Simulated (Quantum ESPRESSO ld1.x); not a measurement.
All-electron atom: Np+ in [Rn] 5f4 6d1 7s1. Calculated with ld1.x of Quantum ESPRESSO 7.5: Dirac Kohn-Sham, LDA (Slater exchange, Perdew-Zunger correlation), spin-unpolarised, spherical densities, point nucleus; open shells are shared between the two j in proportion to 2j + 1.

Radial electron density D(r) = 4 pi r^2 rho(r):

r (bohr)   D(r) (e/bohr)
0.0006333          13.52
0.0007432          16.75
0.0008652          20.46
0.001015           25.16
0.001191           30.78
0.001398           37.45
0.001641           45.26
0.00191            53.79
0.002242           63.93
0.00263            75.17
0.003087           87.30
0.003622           99.92
0.004217           111.8
0.004949           123.6
0.005808           133.6
0.006815           140.9
0.007934           144.6
0.009311           144.8
0.01093            141.3
0.01282            135.5
0.01505            129.7
0.01752            127.0
0.02056            129.6
0.02412            139.2
0.02831            154.3
0.03322            169.9
0.03867            179.4
0.04538            178.6
0.05326            167.1
0.0625             152.4
0.07334            145.8
0.08538            152.8
0.1002             168.2
0.1176             175.5
0.138              162.0
0.1619             133.4
0.1885             112.1
0.2212             111.0
0.2596             123.4
0.3046             125.3
0.3575             104.8
0.4162             75.20
0.4884             51.98
0.5732             42.77
0.6726             39.45
0.7893             33.76
0.9189             25.90
1.078              18.62
1.265              13.94
1.485              10.80
1.729              8.091
2.029              5.384
2.381              3.240
2.794              1.863
3.279              1.088
3.817             0.6593
4.479             0.3630
5.256             0.1693
6.168            0.06215
7.238            0.01700
8.427           0.003625
9.889          0.0004910

D(r) has 4 maxima, at r = 0.00866, 0.0416, 0.116, 0.286 bohr, and minima at 0.0178, 0.0733, 0.206 bohr, inside which lie 2.08, 10.93, 30.25 electrons.

Time and hardware: the run behind this needed 1.5 s of wall time on one thread (processor not recorded).
